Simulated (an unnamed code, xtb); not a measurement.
System: YF₃ (charge 0, singlet). SMILES: [F][Y]([F])[F]

Atoms: Y1, F2, F3, F4. Bonds: Y1-F2, Y1-F3, Y1-F4.

Optimised bond lengths (Å) and angles (degrees) at several levels: GFN-FF with xtb; GFN2-xTB with xtb; B3LYP-D3(BJ)/def2-TZVP with the unnamed code.

```json
[
 {"coordinate": "Y1-F2", "GFN-FF": "2.025", "GFN2-xTB": "1.882", "B3LYP-D3(BJ)/def2-TZVP": "2.010"},
 {"coordinate": "F2-Y1-F3", "GFN-FF": "120.0", "GFN2-xTB": "101.4", "B3LYP-D3(BJ)/def2-TZVP": "120.0"}
]
```
